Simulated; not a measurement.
CH2F, charge +1, singlet, at a GFN2-xTB geometry (a state made from the parent by changing its charge).

Here is a job for the program.
Input:
```yaml
crystal:
  periodic: [false, false, false]
  atoms:
    - {symbol: C, position_ang: [-0.58595132, 0.05091825, -0.00330307]}
    - {symbol: F, position_ang: [0.63592722, -0.05526108, 0.00358479]}
    - {symbol: H, position_ang: [-1.18862385, -0.87973611, -0.00226358]}
    - {symbol: H, position_ang: [-1.01901322, 1.07157633, -0.01018111]}
basis:
  gaussian:
    orbitals: aug-cc-pVDZ
total_charge: 1
magnetization: {spin_polarized: false}
correlation: {method: mp2, electrons: outside_noble_gas}
accuracy: high
```

**Question.** What number of basis functions does MP2/aug-cc-pVDZ give?

**Answer.** 64

**Question.** Predict the total energy from MP2/aug-cc-pVDZ.

**Answer.** -138.4257 Eh

**Question.** Predict the MP2 correlation energy from MP2/aug-cc-pVDZ.

**Answer.** -0.3154 Eh
